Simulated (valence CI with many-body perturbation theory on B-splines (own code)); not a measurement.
# Ds XXVIII: fill in the table

Calculated by relativistic CI+MBPT: five valence electrons over a frozen Dirac-Fock core [Xe] 4f14 5d10, radial functions for each j: 7 s, 7 p, 7 d, 7 f, 4 g, 2 h, with the one-electron correlation potential Σ1, the two-electron term Σ2, the three-electron term Σ3, Breit, model QED; selected CI, second order for the rest, scaled by the run's own slope (own B-spline code, finite nucleus).

The last digits are not significant, and no measured levels were compared; by estimate large intervals hold to a few tenths of a per cent, small ones and those within an open d or f shell to about a per cent. Among the levels kept, up to 960 cm⁻¹ of a level comes from second order outside the variational space, and about a tenth of that is noise between levels of different J, which matters for small intervals. The start configuration was taken from a lighter ion of the sequence.

| Level | E (eV) |
| --- | --- |
| (5f5/2^4 6s) J=7/2 | 0.0000 |
| (5f5/2^3 6s^2) J=9/2 | 1.199 |
| (5f5/2^4 6s) J=9/2 | 1.614 |
| (5f5/2^4 6s) J=3/2 | 3.027 |
| (5f5/2^4 6s) J=5/2 | ? |
| (5f5/2^5) J=5/2 | ? |
| (5f5/2^3 6s^2) J=3/2 | 4.233 |
| (5f5/2^3 5f7/2 6s) J=11/2 [a] | 6.146 |
| (5f5/2^3 5f7/2 6s) J=9/2 [a] | 6.498 |
| (5f5/2^3 6s^2) J=5/2 | 6.706 |
| (5f5/2^3 5f7/2 6s) J=1/2 [a] | 7.209 |
| (5f5/2^3 5f7/2 6s) J=7/2 [a] | 7.580 |
| (5f5/2^2 5f7/2 6s^2) J=11/2 [a] | 7.590 |
| (5f5/2^3 5f7/2 6s) J=3/2 [a] | ? |
| (5f5/2^3 5f7/2 6s) J=13/2 [a] | ? |
| (5f5/2^3 5f7/2 6s) J=5/2 [a] | 8.271 |
| (5f5/2^4 6s) J=1/2 | ? |
| (5f5/2^3 5f7/2 6s) J=9/2 [b] | 8.815 |
| (5f5/2^3 5f7/2 6s) J=15/2 [a] | 8.911 |
| (5f5/2^3 5f7/2 6s) J=7/2 [b] | ? |

Levels are named by their leading jj configuration (3d3/2^4 stands for four electrons in 3d with j = 3/2), which in mixed levels can hold well under half, so a name can repeat and another be missing. Letters in brackets count levels of one name in rising energy.

Question: The levels stand in rising order. What does the calculation give for the missing energies?

Answer: (5f5/2^4 6s) J=5/2 3.587; (5f5/2^5) J=5/2 3.626; (5f5/2^3 5f7/2 6s) J=3/2 [a] 7.905; (5f5/2^3 5f7/2 6s) J=13/2 [a] 8.094; (5f5/2^4 6s) J=1/2 8.371; (5f5/2^3 5f7/2 6s) J=7/2 [b] 8.922.

The calculation behind this took 23 min of wall time on one thread of Intel Xeon at 2.3 GHz. The host was shared with other jobs, which can slow a run.
